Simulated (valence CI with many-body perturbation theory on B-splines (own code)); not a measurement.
## From CI to CI+MBPT in Mt LX

Computed by valence CI with perturbative core correlation (CI+MBPT): four valence electrons over a frozen Dirac-Fock core [Kr] 4d10, radial functions for each j: 8 s, 8 p, 9 d, 9 f, 6 g, 3 h, 2 i, with the one-electron correlation potential Σ1, the two-electron term Σ2, the three-electron term Σ3, Breit, model QED; selected CI, second order for the rest, scaled by the run's own slope (own B-spline code, finite nucleus).

No measured spectrum was set against this ion. As an estimate, large intervals hold to a few tenths of a per cent, small ones and those within an open d or f shell to about a per cent. Only levels of the ground parity were solved; by the run's estimate the other parity begins above the list, which can be wrong where configurations are misplaced. The start configuration was taken from a lighter ion of the sequence.

Each rung adds one term. CI alone is the Dirac-Coulomb CI over the frozen core; QED comes last and gives the full result, which names the levels. Energies are above (4f5/2^4) J=4 on the same rung, in cm⁻¹.

Levels are named by their leading jj configuration (3d3/2^4 stands for four electrons in 3d with j = 3/2), which in mixed levels can hold well under half, so a name can repeat and another be missing. Letters in brackets count levels of one name in rising energy.

| Level | CI alone | Σ1 | Σ2 | Σ3 | Breit | QED | Full |
| --- | --- | --- | --- | --- | --- | --- | --- |
| (4f5/2^4) J=2 | 56408 | +30 | -3766 | +928 | +3089 | -9 | 56680 |
| (4f5/2^4) J=0 | 183884 | +185 | -7763 | +794 | +6652 | +26 | 183778 |
| (4f5/2^3 4f7/2) J=5 [a] | 269810 | +1764 | +3883 | +191 | -9303 | +1069 | 267415 |
| (4f5/2^3 4f7/2) J=4 [a] | 301323 | +1760 | +2254 | +309 | -7648 | +1048 | 299046 |
| (4f5/2^3 4f7/2) J=1 [a] | 313801 | +1787 | +991 | +1089 | -4506 | +1062 | 314222 |
| (4f5/2^3 4f7/2) J=6 [a] | 328474 | +1852 | +2908 | +40 | -14277 | +1095 | 320092 |
| (4f5/2^3 4f7/2) J=7 | 338253 | +1828 | +2446 | -36 | -16807 | +1074 | 326759 |
| (4f5/2^3 4f7/2) J=3 [a] | 332325 | +1803 | +1182 | +676 | -7427 | +1060 | 329619 |
| (4f5/2^3 4f7/2) J=8 | 345385 | +1817 | +2455 | +289 | -19778 | +1064 | 331233 |
| (4f5/2^3 4f7/2) J=2 [a] | 336243 | +1806 | -68 | +766 | -5994 | +1060 | 333813 |
| (4f5/2^3 4f7/2) J=3 [b] | 344042 | +1817 | -840 | +1148 | -5411 | +1064 | 341820 |
| (4f5/2^3 4f7/2) J=2 [b] | 360364 | +1858 | +317 | -405 | -6503 | +1084 | 356715 |
| (4f5/2^3 4f7/2) J=5 [b] | 386746 | +1882 | -767 | +356 | -11156 | +1082 | 378144 |
| (4f5/2^3 4f7/2) J=4 [b] | 420371 | +1906 | -3690 | +2321 | -9307 | +1080 | 412680 |
| (4f5/2^3 4f7/2) J=1 [b] | 442350 | +1934 | -4487 | +1165 | -1676 | +1091 | 440377 |
| (4f5/2^3 4f7/2) J=4 [c] | 477571 | +2067 | -3994 | +720 | -8160 | +1157 | 469361 |
| (4f5/2^3 4f7/2) J=6 [b] | 481853 | +2000 | -3958 | +971 | -12415 | +1110 | 469560 |
| (4f5/2^3 4f7/2) J=5 [c] | 513407 | +2142 | -5553 | +993 | -9542 | +1184 | 502631 |
| (4f5/2^3 4f7/2) J=3 [c] | 510731 | +2085 | -6612 | +1666 | -5976 | +1148 | 503043 |

The middle columns are the shifts that each term adds.

How does the ionisation energy move along the ladder, and which term matters most?

CI alone 3680.5, + Σ1 3684.5, + Σ2 3696.3, + Σ3 3696.4, + Breit 3694.1, + QED 3694.4 eV. The largest step is Σ2, 11.8 eV.

Time and hardware: the run behind this needed 3.4 min (wall time) on one thread of Intel Xeon at 2.3 GHz. The host was shared with other jobs, which can slow a run.
